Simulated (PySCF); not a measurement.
Electron correlation in Rf⁷⁶⁺ (rutherfordium, charge +76)

Starting occupation: [Ar] 3d10. Computed with PySCF 2.14 in an uncontracted even-tempered set (17 s from 10 bohr⁻², ratio 2.6; 15 p from 14 bohr⁻², ratio 2.6; 10 d from 14 bohr⁻², ratio 2.6; 5 f from 14 bohr⁻², ratio 2.8), with X2C-1e with screened-nucleus spin-orbit coupling, Gaussian nucleus. Frozen: [Ar]; 10 electrons correlated; the 94 highest virtual spinors left out.

MP2 pair energies summed by pair of shells (mhartree):

```csv
pair,energy,share (%)
3d3/2-3d5/2,-193.06,49.5
3d5/2-3d5/2,-137.40,35.2
3d3/2-3d3/2,-59.79,15.3
```

Total MP2 correlation energy: -390.25 mhartree.

The virtual space was cut to 70 spinors, which keep -385.55 of the -390.25 mhartree of MP2 correlation.

| level | correlation energy (mhartree) |
| --- | --- |
| CCSD | -383.20 |
| (T) | -0.07 |
| CCSD(T) | -383.27 |

Diagnostics: T1 = 2.3e-05, largest double amplitude 0.004.

Cost of the coupled-cluster step: 60 s of wall time on 1 thread of Neoverse-V2 (shared host), for 10 occupied and 70 virtual spinors.

At this charge the one-electron X2C treatment keeps the bare 1/r₁₂, with no two-electron picture change or Breit term. The effect here is smaller than on the frozen 1s shell.
